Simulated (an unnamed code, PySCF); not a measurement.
Ga(H)2(F)(AsH3) (AsFGaH5), SMILES [AsH3].[F][GaH2] (of its parts, which are bonded in the computed structure), neutral, multiplicity 1. Atoms are numbered in the order given.

```xyz
8

Ga     0.3513    -1.2795     0.0000
H      0.9754    -1.5168     1.4180
H      0.9754    -1.5168    -1.4180
F     -1.4406    -1.2633     0.0000
As     0.0258     1.4423     0.0000
H     -0.8569     1.9250     1.1322
H     -0.8569     1.9250    -1.1322
H      0.9867     2.6202     0.0000
```
Charge 0, spin multiplicity 1.

Coordinates come from a B3LYP-D3(BJ)/def2-SVP optimisation. The structure was generated by enumeration; whether it is a known compound was not checked.

Vertical ionisation energy (IE) and electron affinity (EA) in eV. Rows of orbital energies are one-electron estimates. Where ΔSCF, EOM or ADC give a negative EA the extra electron is unbound and the value depends on the basis.

| level | IE | EA |
|---|---|---|
| −ε(HOMO), −ε(LUMO), HF/def2-TZVPD (PySCF) | 11.36 | -1.58 |
| −ε(HOMO), −ε(LUMO), PBE/def2-TZVPD (PySCF) | 6.93 | 1.44 |
| ΔSCF, CAM-B3LYP/def2-SVPD (unnamed code), final states of multiplicity 2 and 2 | 10.73 | -0.82 |
| ΔSCF, PBE/def2-SVPD (unnamed code), final states of multiplicity 2 and 2 | 10.05 | -0.56 |

Problem. What vertical singlet–triplet gap does ΔSCF give with CAM-B3LYP/def2-SVPD (unnamed code) and with PBE/def2-SVPD (unnamed code)? (The exact figures need the calculation; the answer reports its results.)

Solution. 6.37 and 5.68 eV (triplet above singlet where positive).
